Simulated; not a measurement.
Reaction (formal exchange of groups at a B–C bond): `CBCCO` + `C1[SiH2][SiH2]1` → `CBC1[SiH2][SiH2]1` + `CCO`

Gas-phase electronic energies from the program, PBE0-D4/def2-TZVP geometries. CBS: MP2 limit from def2 TZ/QZ plus the TZ coupled-cluster correction, frozen cores. Functionals use def2-TZVPP. One conformer a species, not always the lowest.

| level | ΔE (eV) |
| --- | --- |
| ωB97X-V | -0.53 |
| PBE-QIDH | -0.60 |

(1) What does CCSD(T)/CBS give? (Estimate.)

(2) What do rigid-rotor, harmonic-oscillator terms from PBE0-D4/def2-TZVP frequencies (298.15 K, 1 bar) make of the CCSD(T)/CBS value? (Best estimate.)

Largest T1 diagnostic among the species: 0.013.

Answers

(1) The calculation gave: -0.59 eV. The listed levels differ from it by 0.06, -0.01 eV.

(2) The calculation gave: ΔZPE = +0.05 eV, ΔH = -0.54 eV, ΔS = 10 J/(mol·K), ΔG = -0.57 eV. Modes under 50 cm⁻¹ make the entropy rough.

The D4 term adds −0.04 eV with B3LYP and −0.02 eV with PBE0; it sums over pairs of atoms, weighted by their polarisabilities, and B3LYP, whose exchange is more repulsive, gets the larger term. Leaving LDA and LC-ωPBE aside and taking each functional with its dispersion term where it has one, the values, not all of them listed here, spread over 0.07 eV, from PBE-QIDH to CAM-B3LYP-D4. In def2-TZVPP, CCSD(T) changes the Hartree–Fock value by −0.10 eV (the triples alone add −0.03 eV) and MP2 changes it by −0.15 eV.

B3LYP here is the variant with VWN-RPA as its local correlation; programs differ in this.

CCSD(T)/CBS has its own doubt, a few kJ/mol and more with outer-core shells, so smaller differences from it don't rank the levels.

Wall-clock times of runs on species here (9 to 14 atoms): PBE0-D4/def2-TZVPP single point (4 runs), 2.2 to 3.9 s each; CAM-B3LYP-D4/def2-TZVPP single point (4 runs), 2.4 to 4.7 s each; PBE0-D4/def2-TZVP relaxation (4 runs), 14 to 70 s each; PBE0-D4/def2-TZVP vibrational analysis (4 runs), 63 s to 3.6 min each. They ran on 2 to 4 threads of various AMD EPYC and Arm Neoverse processors (where recorded). Some hosts were shared with other jobs. The program was a development build.
